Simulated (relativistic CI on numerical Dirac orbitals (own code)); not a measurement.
## Electric-dipole transitions in Cm XXIX

Computed by Dirac-Coulomb-Breit CI, KLI orbitals optimised for each configuration, model QED (radiative potential, 1s self-energy scaled to tabulated hydrogen-like ionisation energies), unscaled Slater integrals (own radial code, finite nucleus).

CI space (outside the closed core [Kr] 4d10): 4f¹⁴5s²5p⁶, 4f¹⁴5s²5p⁵5d, 4f¹⁴5s5p⁶5d, 4f¹⁴5s²5p⁵5f, 4f¹⁴5s²5p⁵5g, 4f¹⁴5s5p⁶5f, 4f¹⁴5s²5p⁵6s, 4f¹⁴5s5p⁶5g, 4f¹⁴5s²5p⁵6p, 4f¹³5s²5p⁶5d, 4f¹⁴5s5p⁶6s, 4f¹⁴5s²5p⁵6d, 4f¹⁴5s5p⁶6p, 4f¹⁴5s²5p⁵6f, 4f¹⁴5s²5p⁵7s, 4f¹⁴5p⁶5d5f, 4f¹⁴5p⁶5d², 4f¹⁴5p⁵5d³, 4f¹⁴5p⁵5d²5f, 4f¹⁴5p⁵5d²5g, 4f¹⁴5p⁵5d²6s, 4f¹⁴5p⁶5f², 4f¹⁴5p⁵5d5f², 4f¹⁴5p⁵5f³, 4f¹⁴5p⁵5f²5g, 4f¹⁴5p⁵5f²6s, 4f¹⁴5p⁶5g², 4f¹⁴5p⁵5d5g², 4f¹⁴5p⁵5f5g², 4f¹⁴5p⁵5g³, 4f¹⁴5p⁵5g²6s. Double excitations out of closed p, d and f shells are left out; levels of such configurations are missing from the list, as are those of other unlisted configurations, and high levels can miss mixing partners. These lack a partner that the ground configuration has and come out too high: 4f¹⁴5s²5p⁵6p, 4f¹³5s²5p⁶5d, 4f¹⁴5s²5p⁵6d, 4f¹⁴5s²5p⁵6f, 4f¹⁴5s²5p⁵7s.

| λ vac (nm) | Lower | Upper | A (s⁻¹) | E lower (10³ cm⁻¹) | E upper (10³ cm⁻¹) |
| --- | --- | --- | --- | --- | --- |
| 5.7921 | 4f¹⁴5s²5p⁶ ¹S0 [1] | 4f¹⁴5s²5p⁵5d ¹P°1 [11] | 2.71e+12 | 0.0 | 1726.5 |
| 6.9601 | 4f¹⁴5s²5p⁵5d ³P°1 [3] | 4f¹⁴5s5p⁶5d ³D1 [22] | 1.03e+12 | 905.9 | 2342.6 |
| 7.0240 | 4f¹⁴5s²5p⁵5d ³F°3 [4] | 4f¹⁴5s5p⁶5d ³D2 [23] | 7.72e+11 | 920.9 | 2344.6 |
| 7.1020 | 4f¹⁴5s²5p⁵5d ³F°4 [6] | 4f¹⁴5s5p⁶5d ³D3 [26] | 7.73e+11 | 1024.1 | 2432.2 |
| 7.1383 | 4f¹⁴5s²5p⁵5f ³G5 [18] | 4f¹⁴5s5p⁶5f ³F°4 [74] | 7.41e+11 | 2234.3 | 3635.2 |
| 7.1490 | 4f¹⁴5s²5p⁵5f ³G4 [16] | 4f¹⁴5s5p⁶5f ³F°3 [72] | 7.86e+11 | 2219.3 | 3618.1 |
| 7.3273 | 4f¹⁴5s²5p⁵5d ³D°3 [8] | 4f¹⁴5s5p⁶5d ³D3 [26] | 4.78e+11 | 1067.5 | 2432.2 |
| 7.6382 | 4f¹⁴5s²5p⁵5d ³F°2 [10] | 4f¹⁴5s²5p⁵5f ³G3 [30] | 8.42e+11 | 1620.5 | 2929.7 |
| 7.7022 | 4f¹⁴5s²5p⁵5d ³F°3 [4] | 4f¹⁴5s²5p⁵5f ³G4 [16] | 8.24e+11 | 920.9 | 2219.3 |
| 7.7046 | 4f¹⁴5s²5p⁵5d ³D°2 [5] | 4f¹⁴5s²5p⁵5f ³F3 [17] | 4.06e+11 | 928.2 | 2226.1 |
| 7.8198 | 4f¹⁴5s5p⁶5d ³D1 [22] | 4f¹⁴5s5p⁶5f ³F°2 [73] | 1.20e+12 | 2342.6 | 3621.4 |
| 7.8527 | 4f¹⁴5s5p⁶5d ³D2 [23] | 4f¹⁴5s5p⁶5f ³F°3 [72] | 8.67e+11 | 2344.6 | 3618.1 |
| 8.0798 | 4f¹⁴5s²5p⁵5d ¹P°1 [11] | 4f¹⁴5s²5p⁵5f ³F2 [33] | 6.30e+11 | 1726.5 | 2964.2 |
| 8.2086 | 4f¹⁴5s²5p⁵5d ³P°2 [12] | 4f¹⁴5s²5p⁵5f ³D3 [35] | 8.24e+11 | 1749.2 | 2967.4 |
| 8.2632 | 4f¹⁴5s²5p⁵5d ³F°4 [6] | 4f¹⁴5s²5p⁵5f ³G5 [18] | 7.40e+11 | 1024.1 | 2234.3 |
| 8.2916 | 4f¹⁴5s²5p⁵5d ³F°3 [13] | 4f¹⁴5s²5p⁵5f ³G4 [34] | 7.40e+11 | 1761.1 | 2967.2 |
| 8.3045 | 4f¹⁴5s²5p⁵5d ¹D°2 [7] | 4f¹⁴5s²5p⁵5f ¹F3 [19] | 3.89e+11 | 1038.4 | 2242.6 |
| 8.3124 | 4f¹⁴5s5p⁶5d ³D3 [26] | 4f¹⁴5s5p⁶5f ³F°4 [74] | 8.14e+11 | 2432.2 | 3635.2 |
| 8.3168 | 4f¹⁴5s²5p⁵5d ³D°3 [8] | 4f¹⁴5s²5p⁵5f ³F4 [20] | 6.79e+11 | 1067.5 | 2269.8 |
| 8.3795 | 4f¹⁴5s5p⁶5d ¹D2 [27] | 4f¹⁴5s5p⁶5f ¹F°3 [76] | 8.71e+11 | 2466.9 | 3660.3 |
| 8.5924 | 4f¹⁴5s²5p⁶ ¹S0 [1] | 4f¹⁴5s²5p⁵5d ¹P°1 [9] | 9.30e+11 | 0.0 | 1163.8 |
| 9.1654 | 4f¹⁴5s²5p⁵5f ³G3 [30] | 4f¹⁴5s²5p⁵5g ³H°4 [89] | 5.90e+11 | 2929.7 | 4020.7 |
| 9.2221 | 4f¹⁴5s²5p⁵5f ³G4 [16] | 4f¹⁴5s²5p⁵5g ³H°5 [43] | 5.79e+11 | 2219.3 | 3303.6 |
| 9.2547 | 4f¹⁴5s²5p⁵5f ¹F3 [19] | 4f¹⁴5s²5p⁵5g ¹G°4 [45] | 4.00e+11 | 2242.6 | 3323.1 |
| 9.4144 | 4f¹⁴5s²5p⁵5f ³D3 [35] | 4f¹⁴5s²5p⁵5g ³F°4 [93] | 6.46e+11 | 2967.4 | 4029.6 |
| 9.4204 | 4f¹⁴5s²5p⁵5f ³G5 [18] | 4f¹⁴5s²5p⁵5g ³H°6 [42] | 5.69e+11 | 2234.3 | 3295.9 |
| 9.4257 | 4f¹⁴5s²5p⁵5f ³G4 [34] | 4f¹⁴5s²5p⁵5g ³H°5 [92] | 5.73e+11 | 2967.2 | 4028.1 |
| 9.4499 | 4f¹⁴5s²5p⁵5f ³F4 [20] | 4f¹⁴5s²5p⁵5g ³G°5 [46] | 5.46e+11 | 2269.8 | 3328.0 |
| 17.957 | 4f¹⁴5s²5p⁵6d ³F°4 [58] | 4f¹⁴5s²5p⁵6f ³G5 [91] | 2.08e+11 | 3467.6 | 4024.5 |
| 19.599 | 4f¹⁴5s²5p⁵6p ³D3 [32] | 4f¹⁴5s²5p⁵6d ³F°4 [58] | 1.30e+11 | 2957.4 | 3467.6 |

Terms are leading LS components. Brackets give the number of a level in order of energy, since labels repeat. The list gives strong lines, with weight on those to low levels, without lines whose two gauges differ by over a factor of 2.5, among the lowest 400 of 5926 levels, so that lines to higher ones, which can be the strongest, are missing. Levels whose partners in the same complex of configurations lie outside the list can be far off, and so can their lines. Rates are taken at the computed energies, electric ones in the length gauge.

At this charge energies of transitions that change n are usually good to better than 1 %, and those within a shell (Δn = 0) to a few per cent.

LS names give the leading component of a level, which can be under half, so a name can repeat, a term be missing and a line seem to break the LS rules.

Time and hardware: the calculation behind this took 8.6 s of wall time on one thread of Intel Xeon Platinum 8375C (Ice Lake). The host was shared with other jobs.
